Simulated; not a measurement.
One change: `O=C[SiH](O)[SnH3]` becomes `O=C[SiH](O)S`.

PBE0-D4/def2-TZVP geometries, multiplicity 1. Each molecule was computed in one conformer, which needn't be the lowest.

Elements past krypton have def2 core potentials.

```
                             property  `O=C[SiH](O)[SnH3]`
HOMO–LUMO gap (B3LYP/def2-TZVPP) / eV                 4.77
  HOMO–LUMO gap (PBE/def2-TZVPP) / eV                 2.73
 HOMO–LUMO gap (PBE0/def2-TZVPP) / eV                 5.20
  LUMO energy (B3LYP/def2-TZVPP) / eV                -1.99
   LUMO energy (PBE0/def2-TZVPP) / eV                -1.75
HOMO energy (ωB97M-V/def2-TZVPP) / eV                -9.18
```

**Question.** Give the same properties after the change, and the shifts. (An estimate is asked.)

**Answer.** Computed: 
```
                             property  `O=C[SiH](O)S`  shift
HOMO–LUMO gap (B3LYP/def2-TZVPP) / eV            4.88   0.11
  HOMO–LUMO gap (PBE/def2-TZVPP) / eV            2.79   0.06
 HOMO–LUMO gap (PBE0/def2-TZVPP) / eV            5.33   0.13
  LUMO energy (B3LYP/def2-TZVPP) / eV           -2.24  -0.25
   LUMO energy (PBE0/def2-TZVPP) / eV           -2.00  -0.25
HOMO energy (ωB97M-V/def2-TZVPP) / eV           -9.59  -0.41
```

With PBE0 the HOMO falls by 0.38 eV and the LUMO falls by 0.25 eV, so the gap widens by about 0.13 eV. PBE moves the HOMO by -0.36 eV and ωB97M-V by -0.41 eV.

B3LYP here is the variant with VWN-RPA as its local correlation; programs differ in this.

Positive LUMOs are unbound, so they and the gaps depend on the basis.

Wall-clock times of runs on species here (9 to 11 atoms): PBE0-D4/def2-TZVPP single point (2 runs), 2 to 4 s each; wB97M-V/def2-TZVPP single point (2 runs), 6.5 to 15 s each; PBE0-D4/def2-TZVP relaxation (2 runs), 26 s to 1.8 min each. They ran on 4 threads of Arm Neoverse V1 or Intel Xeon Platinum 8488C. The hosts were shared with other jobs. The program was a development build.
